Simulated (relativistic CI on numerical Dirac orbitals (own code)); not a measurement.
**Sensitivity of the levels of No³²⁺ to α and to the nuclear radius**

Method of calculation: Dirac-Coulomb-Breit CI, KLI orbitals optimised for each configuration, derivatives by finite differences, unscaled Slater integrals, QED left out (own radial code, finite nucleus).

Configurations in the expansion (outside the closed core [Kr] 4d10 4f14 5s2): 5p⁶5d², 5p⁶5d5f, 5p⁵5d³, 5p⁶5f², 5p⁶5d6s, 5p⁶5f6s, 5p⁶5d6p. Double excitations out of closed p, d and f shells are left out; levels of such configurations are missing from the list, as are those of other unlisted configurations, and high levels can miss mixing partners.

With x = (α/α₀)² − 1 an excitation energy changes as ω = ω₀ + qx; K = 2q/ω₀ is the relative enhancement. Terms are leading LS components, so labels can repeat. The field-shift factor is F = δν/δ⟨r²⟩ for the transition from the lowest level.

Lowest level 5p⁶5d² ³F2.

| Level | ω₀ (cm⁻¹) | q (cm⁻¹) | K | F (GHz/fm²) |
| --- | --- | --- | --- | --- |
| 5p⁶5d² ³P0 | 49002 | 4001 | 0.163 | 2.6 |
| 5p⁶5d² ³F3 | 173094 | 183500 | 2.12 | 34.2 |
| 5p⁶5d² ³P2 | 195521 | 182900 | 1.87 | 35.8 |
| 5p⁶5d² ³P1 | 203394 | 183900 | 1.81 | 35.7 |
| 5p⁶5d² ¹G4 | 206057 | 185500 | 1.8 | 36.1 |
| 5p⁶5d² ³F4 | 365356 | 365700 | 2 | 69.5 |
| 5p⁶5d² ¹D2 | 381536 | 367600 | 1.93 | 71.7 |
| 5p⁶5d² ¹S0 | 432364 | 364400 | 1.69 | 72.7 |
| 5p⁵5d³ ³D°2 | 1058183 | 70300 | 0.133 | 91.2 |
| 5p⁵5d³ ⁵D°1 | 1069928 | 78590 | 0.147 | 92.4 |
| 5p⁵5d³ ⁵D°0 | 1078263 | 70720 | 0.131 | 92.1 |
| 5p⁵5d³ ³F°3 | 1089768 | 69260 | 0.127 | 92.1 |
| 5p⁵5d³ ⁵F°3 | 1205814 | 248800 | 0.413 | 125 |
| 5p⁵5d³ ⁵S°2 | 1219716 | 252100 | 0.413 | 125 |
| 5p⁵5d³ ⁵G°4 | 1223108 | 251500 | 0.411 | 126 |
| 5p⁵5d³ ³F°2 | 1233504 | 254900 | 0.413 | 125 |
| 5p⁵5d³ ⁵D°1 | 1237815 | 251700 | 0.407 | 122 |
| 5p⁵5d³ ³P°0 | 1246008 | 247500 | 0.397 | 124 |
| 5p⁵5d³ ³G°5 | 1246103 | 252500 | 0.405 | 127 |
| 5p⁵5d³ ³G°3 | 1246504 | 252700 | 0.405 | 126 |
| 5p⁵5d³ ³F°4 | 1247665 | 250200 | 0.401 | 126 |
| 5p⁵5d³ ³H°6 | 1252885 | 247400 | 0.395 | 127 |
| 5p⁵5d³ ³G°4 | 1268847 | 250900 | 0.396 | 127 |

At this charge energies of transitions that change n are usually good to better than 1 %, and those within a shell (Δn = 0) to a few per cent. Terms inside the open d or f shell come out 10 to 20 % too wide with unscaled integrals.
